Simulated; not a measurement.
The gradient vanishes at this geometry of C2H5FSi.

```xyz
9

C     -1.5272    -0.0877    -0.4595
C     -0.5046    -0.2544     0.3801
F     -0.7452    -0.8190     1.6079
Si     1.3123     0.2069     0.0844
H     -1.3576     0.3586    -1.4390
H     -2.5429    -0.3875    -0.1950
H      1.8385    -0.5282    -1.1055
H      2.0954    -0.1630     1.2981
H      1.4314     1.6743    -0.1715
```
Charge 0, spin multiplicity 1.

### Question
A frequency calculation with PBE/def2-TZVP, restricted follows. What does it show?

### Answer
First-order saddle, 131i cm⁻¹. Harmonic wavenumbers (cm⁻¹): 131i, 226, 351, 378, 607, 631, 640, 730, 850, 882, 904, 907, 915, 1157, 1350, 1627, 2170, 2176, 2198, 3085, 3177. The lowest imaginary mode moves mainly H9, H7, H8. Stepping along it and relaxing lowers the energy by 1.67 kcal/mol: the bonds are kept (that point against this one: another conformation, C–C–Si–H torsions 0/120° against 60/180°), and the point group is then Cs (minimum).
